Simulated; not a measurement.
Relaxation of C3H10BNO (16 atoms, charge 0, multiplicity 1), to a largest force component of 0.015 eV/Å in at most 40 steps.

Level of theory: RKS r2SCAN/STO-3G.

```xyz
16
Properties=species:S:1:pos:R:3:forces:R:3
C -1.701 -0.648 0.814 -5.22 2.91 0.50
N -0.453 -0.328 1.413 5.05 1.33 -0.77
B 0.598 -0.183 0.321 1.90 1.15 1.18
C 1.186 -1.449 -0.492 -5.90 0.66 0.80
O 1.335 1.093 0.143 -0.14 -2.81 2.23
C 0.661 1.867 -0.824 -0.41 -0.04 -1.52
H -2.004 0.191 0.076 -0.12 -1.45 0.71
H -1.703 -1.578 0.294 0.09 -1.51 -0.61
H -2.522 -0.618 1.637 1.16 -0.55 -1.51
H -0.522 0.597 1.926 -0.32 -0.30 -0.26
H 1.953 -1.183 -1.124 2.58 0.50 -1.81
H 0.299 -1.830 -1.100 1.39 0.27 0.39
H 1.386 -2.227 0.199 0.90 -1.23 0.83
H -0.374 2.070 -0.508 -0.64 0.43 -0.31
H 1.182 2.832 -0.995 0.06 -0.07 0.15
H 0.652 1.294 -1.794 -0.38 0.70 -0.02
```

Task: Where does it end, and by what steps?

Result: The run converged. The force dipped under the threshold on the way, but the program's further checks kept it going. Limits of this set-up: minimal basis. After 17 steps the energy has fallen by 2.299 eV; H10 moved furthest, 1.71 Å.

| step | energy less start (eV) | largest force component (eV/Å) | accepted |
| --- | --- | --- | --- |
| 0 | 0.0000 | 5.899 | yes |
| 1 | -0.9755 | 1.461 | yes |
| 2 | -1.2612 | 1.250 | yes |
| 3 | -1.4390 | 0.943 | yes |
| 4 | -1.6102 | 1.039 | yes |
| 5 | -1.7917 | 0.775 | yes |
| 6 | -1.9474 | 0.553 | yes |
| 7 | -2.0479 | 0.672 | yes |
| 8 | -2.1336 | 1.346 | yes |
| 9 | -2.2154 | 0.238 | yes |
| 10 | -2.2447 | 0.275 | yes |
| 11 | -2.2597 | 0.477 | yes |
| 12 | -2.2879 | 0.141 | yes |
| 13 | -2.2967 | 0.072 | yes |
| 14 | -2.2976 | 0.038 | yes |
| 15 | -2.2986 | 0.014 | yes |
| 16 | -2.2988 | 0.025 | yes |
| 17 | -2.2988 | 0.008 | yes |

```xyz
16
Properties=species:S:1:pos:R:3
C -1.770 -0.854 0.823
N -0.783 0.132 0.323
B 0.497 -0.159 -0.206
C 1.026 -1.653 -0.328
O 1.374 0.819 -0.654
C 0.914 2.205 -0.553
H -2.726 -0.783 0.269
H -1.362 -1.866 0.689
H -1.987 -0.702 1.898
H -1.131 1.108 0.410
H 2.033 -1.676 -0.762
H 0.377 -2.267 -0.968
H 1.076 -2.152 0.650
H 0.712 2.508 0.495
H 1.724 2.848 -0.949
H -0.001 2.391 -1.153
```

Time of the run: 81 s on 1 thread of Intel(R) Xeon(R) Platinum 8488C (Sapphire Rapids), with other jobs on the host, peak memory 0.21 GiB.
